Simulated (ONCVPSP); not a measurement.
LDA (Perdew-Wang 92) ONCV dataset for Fe (Z = 26), fully relativistic all-electron reference.

- Element: Fe
- Generator: ONCVPSP 4.0.1
- Type: optimised norm-conserving Vanderbilt (ONCV)
- Functional: LDA (Perdew-Wang 92)
- Relativity: fully relativistic
- Frozen core: [Ne]
- Valence charge: 16
- Reference configuration: 3s2 3p6 3d6 4s1.75 4p0.25
- Partial waves: 3s+4s: rc 1.45 bohr, ncon 4, nbas 7, qcut 8.4 1/bohr, 2 projectors; 3p+4p: rc 1.65 bohr, ncon 5, nbas 9, qcut 9.8 1/bohr, 2 projectors; 3d: rc 0.85 bohr, ncon 4, nbas 7, qcut 13.2 1/bohr, 2 projectors, debl 2.6 Ha
- Local potential: polynomial inside 0.55 bohr (lpopt 5, dvloc0 4 Ha)
- Core correction: Teter function, fcfact 4.5, rcfact 1.6

Open shells are filled in proportion to 2j + 1.

All-electron outer shells of the reference configuration (LDA (PZ), scalar-relativistic, ld1.x):

| shell | level (eV) | outermost node (bohr) | outermost maximum (bohr) |
| --- | --- | --- | --- |
| 2s | -818.34 | 0.08 | 0.22 |
| 2p | -698.44 | – | 0.18 |
| 3s | -93.97 | 0.33 | 0.70 |
| 3p | -60.39 | 0.30 | 0.72 |
| 3d | -8.19 | – | 0.71 |
| 4s | -5.78 | 1.01 | 2.38 |
| 4p | -1.67 | 1.10 | 3.25 |

Q: Estimate the cutoffs (Ha) at which the residual kinetic energy of the hardest occupied pseudo-wave falls to 1 and 0.1 mHa per electron.

A: 132 Ha and 235 Ha.

Q: What does a ghost test show?

A: No bound ghost flagged; GHOST(+) flagged for s at 183.5 eV.

Q: Which valence shell sets the plane-wave cutoff?

A: 3d: 132 Ha for 1 mHa per electron, against 31 Ha for 3p.

Its largest configuration-test error is +0.4 meV (3s2 3p6 3d6 4s1 4p0). 1 of 4 tests not solved or not reliable.

The ONCVPSP run behind this took 8.3 s of wall time on one thread (processor not recorded).
